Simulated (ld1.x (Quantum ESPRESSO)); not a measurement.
Configuration tests for copper (ultrasoft)

Cu (Z = 29), ultrasoft, made with ld1.x (Quantum ESPRESSO) 7.5 (PW91, fully relativistic). Core [Ne] 3s2, reference 3p6 3d10 4s1 4p0. Waves: 4s (bound): rcut 1.80, rcutus 2.50 bohr; 4s channel at 0.9 Ry: rcut 1.80, rcutus 2.50 bohr; 3p (bound): rcut 1.40, rcutus 1.60 bohr; 4p (bound, empty): rcut 1.40, rcutus 1.60 bohr; 3d (bound): rcut 1.00, rcutus 1.15 bohr; 3d channel at 4.4 Ry: rcut 1.00, rcutus 1.15 bohr; 4f channel at 0.1 Ry: rcut 1.40, rcutus 1.90 bohr. Local part: all-electron potential smoothed inside 0.90 bohr (lloc = -1). Core correction: Bessel-smoothed model core, default radius (core density twice the valence density). Augmentation charge: PSQ, radius 0.95 bohr.

Open shells are filled in proportion to 2j + 1 (rel_dist='average').

Energies are relative to the spin-unpolarised reference configuration 3p6 3d10 4s1 4p0; without spin polarisation the order of configurations can differ from experiment.

Its overlap operator is not positive definite in a basis up to 400 Ry (lowest eigenvalue s -0.22, p1/2 -3.20, p3/2 -2.97, f5/2 -14.21, f7/2 -16.16), so the file is unfit for use: the generalised eigenproblem breaks down once the basis is large enough, and its test numbers describe a broken file.

| valence configuration | charge | ΔE all-electron (eV) | error AE − PS (meV) |
| --- | --- | --- | --- |
| 3p6 3d10 4s0 4p0 | +1 | 8.203 | -3.9 |
| 3p6 3d9 4s0 4p0 | +2 | 29.637 | -25 |
| 3p6 3d8 4s0 4p0 | +3 | 68.771 | -295 |
| 3p6 3d9 4s1 4p1 | 0 | 6.859 | -12 |
| 3p6 3d9 4s2 4p0 | 0 | 1.991 | -43 |
| 3p6 3d10 4s0.5 4p0 | +0.5 | 3.189 | -0.9 |
| 3p6 3d9 4s1 4p0 | +1 | 11.670 | -32 |

Levels in the configuration 3p6 3d9 4s2 4p0:

```tsv
level	all-electron (eV)	pseudo (eV)
3p j=1/2	-79.099	-79.253
3p j=3/2	-76.483	-76.634
3d j=3/2	-9.777	-9.871
3d j=5/2	-9.483	-9.576
4s j=1/2	-5.876	-5.866
```

The ghost test of this file was not conclusive.

Timing: the calculation behind this took 2.9 s of wall time on one thread (processor not recorded).
